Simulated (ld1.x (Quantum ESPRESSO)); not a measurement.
## Plane-wave convergence, TM semilocal potential for Po (Z = 84)

* Element: Po (Z = 84)
* Generator: ld1.x (Quantum ESPRESSO) 7.5
* Type: norm-conserving Troullier–Martins (semilocal form)
* Functional: LDA (PZ)
* Relativity: scalar-relativistic
* Frozen core: [Xe] 4f14 5d10
* Valence charge: 6
* Reference configuration: 6s2 6p2 (charge +2)
* Partial waves: 6s (bound): rc 1.75 bohr; 6p (bound): rc 2.30 bohr; 6d channel at 0.25 Ry: rc 1.75 bohr
* Local potential: the d channel
* Core correction: Bessel-smoothed model core inside 1.60 bohr

The pseudo-atom Hamiltonian at the reference potential is diagonalised in spherical Bessel functions j_l(qr) that vanish at 20 bohr, with q² up to the cutoff. All-electron valence levels (Ry): 6s -2.5249, 6p -1.5791.

Problem. How do the lowest levels (Ry) of each channel move with the cutoff, and are there ghosts?

Solution.

| cutoff (Ry) | s #1 | s #2 | p #1 | p #2 | d #1 | Σ f·Δε (mRy) |
| --- | --- | --- | --- | --- | --- | --- |
| 8 | -2.4529 | -0.7613 | -1.5518 | -0.5376 | -0.6952 | 198.6 |
| 12 | -2.5040 | -0.7799 | -1.5733 | -0.5435 | -0.7192 | 53.4 |
| 18 | -2.5074 | -0.7812 | -1.5778 | -0.5452 | -0.7227 | 37.5 |
| 25 | -2.5170 | -0.7831 | -1.5784 | -0.5453 | -0.7254 | 17.2 |
| 30 | -2.5223 | -0.7844 | -1.5789 | -0.5454 | -0.7288 | 5.7 |
| 40 | -2.5240 | -0.7851 | -1.5790 | -0.5454 | -0.7315 | 1.9 |
| 50 | -2.5244 | -0.7851 | -1.5791 | -0.5454 | -0.7318 | 1.0 |
| 60 | -2.5248 | -0.7852 | -1.5791 | -0.5454 | -0.7325 | 0.2 |
| 400 | -2.5249 | -0.7852 | -1.5791 | -0.5454 | -0.7338 | 0.0 |

Result: no extra level below or beside the all-electron valence levels (s, p, d tested); the semilocal form is local in each channel, so this says nothing of the separable form that plane-wave codes build from it; 10 mRy is reached at 30 Ry and 1 mRy at 50 Ry.

The calculation behind this took 4.3 s (wall time) on one thread (processor not recorded).
